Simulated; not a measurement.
Total energies of `C[C](=O)[GaH2]`.

```xyz
9

C    -0.885    1.069   -0.475
C    -0.267   -0.269   -0.243
O    -0.710   -1.289   -0.742
Ga    1.288   -0.975    0.788
H    -0.138    1.740   -0.909
H    -1.754    0.994   -1.132
H    -1.173    1.502    0.488
H     2.629   -1.204    0.015
H     1.009   -1.568    2.209
```

Total charge 0; spin multiplicity 1. Correlated methods include outer-core shells of Ga, which these sets cover unevenly. Scalar relativity is left out up to krypton. All single points use the PBE0-D4/def2-TZVP geometry. Basis def2-TZVPP, the Gaussian-basis code of the program.

RPA on PBE orbitals: Hartree–Fock energy of these orbitals -2076.71436 Eh, correlation -1.27565 Eh (frozen core).

```
             functional  energy without D4 (Eh)  D4 term (kJ/mol)
            LDA (SPW92)             -2075.01131                 –
                    PBE             -2078.84648             -15.7
                   BLYP             -2079.34761             -34.7
                 B97M-V             -2078.93820                 –
                   PBE0             -2078.89087             -13.3
                  B3LYP             -2079.38222             -25.5
                r2SCANh             -2079.20735              -4.0
                r2SCAN0             -2079.17783              -4.4
HSE06 (plane-wave form)             -2078.88213             -12.4
                  BHLYP             -2079.20714             -19.9
              CAM-B3LYP             -2079.37322             -13.5
                ωB97X-V             -2079.09784                 –
                ωB97M-V             -2079.15352                 –
               PBE-QIDH             -2078.52833                 –
```

Problem. Give the same for revPBE, r2SCAN, LC-ωPBE, B2PLYP. (Estimate.)

Solution. Computed: 
```
functional  energy without D4 (Eh)  D4 term (kJ/mol)
    revPBE             -2079.14139             -48.2
    r2SCAN             -2079.22820              -3.8
   LC-ωPBE             -2078.97575                 –
    B2PLYP             -2078.83699                 –
```

B3LYP takes the VWN-RPA correlation (the form of Gaussian; ORCA's B3LYP/G). HSE06 is the plane-wave form, built on full-range PBE exchange. The double hybrids freeze the cores in their second-order part.

LC-ωPBE has ω = 0.4 bohr⁻¹.

Wall-clock times of runs on this molecule (9 atoms): LC-wPBE/def2-TZVPP single point, 3.3 s; PBE0-D4/def2-TZVPP single point, 3.8 s; wB97X-V/def2-TZVPP single point, 9.5 s; wB97M-V/def2-TZVPP single point, 15 s; PBE0-D4/def2-TZVP relaxation, 1.7 min; PBE0-D4/def2-TZVP vibrational analysis, 2.6 min. They ran on 2 threads of Arm Neoverse V2. The hosts were shared, so the times are rough. The program was a development build.
